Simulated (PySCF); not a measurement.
Ligand series L-Ag-X. All species are isolated molecules in the gas phase. One relaxed conformer stands for each flexible species; it need not be the lowest. Multiplicities are imposed; where one is given, others were not computed.

The HOMO–LUMO gap from two functionals at the same geometries (r2SCAN-D4/def2-SVP), both in PySCF: PBE-D3(BJ)/def2-TZVP and B3LYP-D3(BJ)/def2-TZVP. B3LYP has the VWN-RPA correlation part, as in Gaussian. 

```json
[
 {"species": "L = CO, X = H", "PBE-D3(BJ)/def2-TZVP (eV)": "2.53"},
 {"species": "L = CO, X = CN ([Ag(CO)(CN)])", "PBE-D3(BJ)/def2-TZVP (eV)": "3.06"},
 {"species": "L = NH3, X = CH3", "PBE-D3(BJ)/def2-TZVP (eV)": "3.39"},
 {"species": "L = NH3, X = H ([Ag(NH3)(H)])", "PBE-D3(BJ)/def2-TZVP (eV)": "3.64"},
 {"species": "L = NH3, X = OH ([Ag(NH3)(OH)])", "PBE-D3(BJ)/def2-TZVP (eV)": "2.88"},
 {"species": "L = CNH, X = H", "PBE-D3(BJ)/def2-TZVP (eV)": "2.91"},
 {"species": "L = CNH, X = CN", "PBE-D3(BJ)/def2-TZVP (eV)": "3.51"},
 {"species": "L = C2H4, X = H", "PBE-D3(BJ)/def2-TZVP (eV)": "2.83"},
 {"species": "L = C2H4, X = OH ([Ag(C2H4)(OH)])", "PBE-D3(BJ)/def2-TZVP (eV)": "3.01"},
 {"species": "L = C2H4, X = CN", "PBE-D3(BJ)/def2-TZVP (eV)": "3.35"}
]
```

What does B3LYP-D3(BJ)/def2-TZVP give for each?


- L = CO, X = H: 4.08
- L = CO, X = CN ([Ag(CO)(CN)]): 4.93
- L = NH3, X = CH3: 4.58
- L = NH3, X = H ([Ag(NH3)(H)]): 4.90
- L = NH3, X = OH ([Ag(NH3)(OH)]): 4.55
- L = CNH, X = H: 4.45
- L = CNH, X = CN: 5.39
- L = C2H4, X = H: 4.34
- L = C2H4, X = OH ([Ag(C2H4)(OH)]): 4.64
- L = C2H4, X = CN: 5.20
Over these rows, drawn at random from the members with no instability flagged (it was tested for open shells, ions and some series alone), PBE minus B3LYP-D3(BJ): mean -1.59 eV, from -1.88 eV to -1.19 eV.
